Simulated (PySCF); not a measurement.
Isomers of C4H13NSSi.

All values: PBE0/pcSseg-1 (PySCF) at GFN2-xTB geometries, gas phase, one conformer each.

Problem. Rank by HOMO–LUMO gap, highest first.
A. `[CH3:1][S:2][SiH2:3][NH:4][CH:5]([CH3:6])[CH3:7]` with C1–S2–Si3–N4 64°, S2–Si3–N4–C5 -179°, Si3–N4–C5–C6 151°
B. `[CH3:1][CH2:2][CH2:3][N:4]([CH3:5])[SiH2:6][SH:7]` with C1–C2–C3–N4 174°, C2–C3–N4–C5 75°, C3–N4–Si6–S7 -29°, N4–Si6–S7–H -172°
C. `[CH3:1][NH:2][SiH2:3][S:4][CH:5]([CH3:6])[CH3:7]` with C1–N2–Si3–S4 174°, N2–Si3–S4–C5 173°, Si3–S4–C5–C6 62°

Solution. A (7.30 eV), B (6.97 eV), C (6.78 eV).

Problem. Rank by the lowest IAO charge on any atom, lowest value first.
A. `[CH3:1][CH2:2][CH2:3][N:4]([CH3:5])[SiH2:6][SH:7]` with C1–C2–C3–N4 174°, C2–C3–N4–C5 75°, C3–N4–Si6–S7 -29°, N4–Si6–S7–H -172°
B. `[CH3:1][C:2]([CH3:3])([CH2:4][NH2:5])[SiH2:6][SH:7]` with C1–C2–C4–N5 -173°, C2–C4–N5–H -62° and 178°, C1–C2–Si6–S7 165°, C2–Si6–S7–H -173°
C. `[CH3:1][NH:2][SiH2:3][S:4][CH:5]([CH3:6])[CH3:7]` with C1–N2–Si3–S4 174°, N2–Si3–S4–C5 173°, Si3–S4–C5–C6 62°

Solution. C (-0.676 e), B (-0.579 e), A (-0.511 e).

All values together:

```json
{"SMILES": "CCCN(C)[SiH2]S", "μ (D)": "1.76", "HOMO (eV)": "-6.45", "LUMO (eV)": "0.52", "lowest IAO charge (e)": "-0.511 (N)", "highest IAO charge (e)": "+0.831 (Si)", "lowest Hirshfeld charge (e)": "-0.174 (N)", "highest Hirshfeld charge (e)": "+0.340 (Si)"}
{"SMILES": "CN[SiH2]SC(C)C", "μ (D)": "1.09", "HOMO (eV)": "-6.59", "LUMO (eV)": "0.19", "lowest IAO charge (e)": "-0.676 (N)", "highest IAO charge (e)": "+0.826 (Si)", "lowest Hirshfeld charge (e)": "-0.247 (N)", "highest Hirshfeld charge (e)": "+0.330 (Si)"}
{"SMILES": "CC(C)(CN)[SiH2]S", "μ (D)": "2.11", "HOMO (eV)": "-6.79", "LUMO (eV)": "0.50", "lowest IAO charge (e)": "-0.579 (N)", "highest IAO charge (e)": "+0.664 (Si)", "lowest Hirshfeld charge (e)": "-0.228 (N)", "highest Hirshfeld charge (e)": "+0.310 (Si)"}
{"SMILES": "CS[SiH2]NC(C)C", "μ (D)": "2.42", "HOMO (eV)": "-6.73", "LUMO (eV)": "0.58", "lowest IAO charge (e)": "-0.687 (N)", "highest IAO charge (e)": "+0.813 (Si)", "lowest Hirshfeld charge (e)": "-0.237 (N)", "highest Hirshfeld charge (e)": "+0.334 (Si)"}
```

Conformers: `[CH3:1][CH2:2][CH2:3][N:4]([CH3:5])[SiH2:6][SH:7]` with C1–C2–C3–N4 174°, C2–C3–N4–C5 75°, C3–N4–Si6–S7 -29°, N4–Si6–S7–H -172°; `[CH3:1][NH:2][SiH2:3][S:4][CH:5]([CH3:6])[CH3:7]` with C1–N2–Si3–S4 174°, N2–Si3–S4–C5 173°, Si3–S4–C5–C6 62°; `[CH3:1][C:2]([CH3:3])([CH2:4][NH2:5])[SiH2:6][SH:7]` with C1–C2–C4–N5 -173°, C2–C4–N5–H -62° and 178°, C1–C2–Si6–S7 165°, C2–Si6–S7–H -173°; `[CH3:1][S:2][SiH2:3][NH:4][CH:5]([CH3:6])[CH3:7]` with C1–S2–Si3–N4 64°, S2–Si3–N4–C5 -179°, Si3–N4–C5–C6 151°.

Timing: 4 timed runs behind this (PBE0/pcSseg-1 NMR shielding; inputs of 20 atoms) took 34 to 77 s of wall time each, on one thread of various Arm Neoverse and Intel Xeon processors. The hosts were shared with other jobs.
